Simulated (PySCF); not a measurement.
Compound: C3H3F3O4S.
Bonds: O1–C2 (double), C2–O3, O3–C4, C4–S5, S5–O6 (double), S5–O7 (double), S5–C8, C8–F9, C8–F10, C8–F11. Hydrogens: H12 on C2; H13, H14 on C4.

A GFN2-xTB structure was refined with PBE0-D3(BJ)/def2-SVP geometry optimisation, gas phase in PySCF 2.14.0. Its GFN2-xTB values:

| coordinate | GFN2-xTB |
| --- | --- |
| O1=C2 | 1.186 Å |
| C2–O3 | 1.340 Å |
| C2–H12 | 1.109 Å |
| O3–C4 | 1.342 Å |
| C4–S5 | 1.876 Å |
| C4–H13 | 1.101 Å |
| S5=O6 | 1.431 Å |
| S5–C8 | 1.905 Å |
| C8–F9 | 1.343 Å |
| C8–F10 | 1.332 Å |
| O3–C4–S5 | 109.5° |
| C4–S5–O6 | 106.9° |
| C4–S5–C8 | 110.2° |
| S5–C8–F9 | 107.8° |
| S5–C8–F11 | 114.7° |
| O6–S5–O7 | 118.5° |
| O7–S5–C8 | 108.8° |
| F9–C8–F10 | 107.4° |
| O1–C2–O3–C4 | 3° |
| C2–O3–C4–S5 | 57° |
| C4–S5–C8–F9 | -133° |

Task: How do these coordinates change at the PBE0-D3(BJ)/def2-SVP level?

Result: 
```csv
coordinate,PBE0-D3(BJ)/def2-SVP (Å or °),change
O3–C4,1.391,+0.049
C4–S5,1.834,-0.042
C8–F9,1.318,-0.025
S5=O6,1.455,+0.024
S5–C8,1.889,-0.016
C8–F10,1.324,-0.008
O1=C2,1.193,+0.007
C4–H13,1.097,-0.004
C2–O3,1.344,+0.004
C2–H12,1.106,-0.003
O6–S5–O7,123.9,+5.4
S5–C8–F11,110.7,-4.0
C4–S5–C8,106.8,-3.4
O3–C4–S5,112.5,+3.0
O7–S5–C8,106.9,-1.9
F9–C8–F10,109.2,+1.8
C4–S5–O6,105.3,-1.6
S5–C8–F9,106.7,-1.1
C2–O3–C4–S5,74,+17
C4–S5–C8–F9,-143,-10
O1–C2–O3–C4,0,-3
```

The energy falls by 0.313 eV over 26 energy and gradient evaluations, the largest force component goes from 0.0490 to 2.4e-05 Eh/bohr, and the atoms move by 0.173 Å rms after alignment. The bond that changes most is O3–C4 (ends: ester single-bonded oxygen; sp3 carbon bound to oxygen), which lengthens by 0.049 Å. Bonds longer at the end by more than 0.005 Å: 4 of 13; shorter: 6. Among the dihedrals that turn most is C2–O3–C4–S5, from 57° to 74°. Rotational constants go from 1499, 951.6, 768.2 to 1446, 930.5, 737.6 MHz.

The run used 173 basis functions and 174 SCF cycles in all.

No PBE0-D3(BJ)/def2-SVP frequencies stand behind this structure, so it isn't proved a minimum. The numbers are those of one conformer.

Cost: the PBE0-D3(BJ)/def2-SVP geometry optimisation behind this (14 atoms in its input) needed 3.4 min of wall time on one thread of AMD EPYC 9R45, with a peak memory of 0.75 GiB. The host was shared with other jobs, which can slow a run.
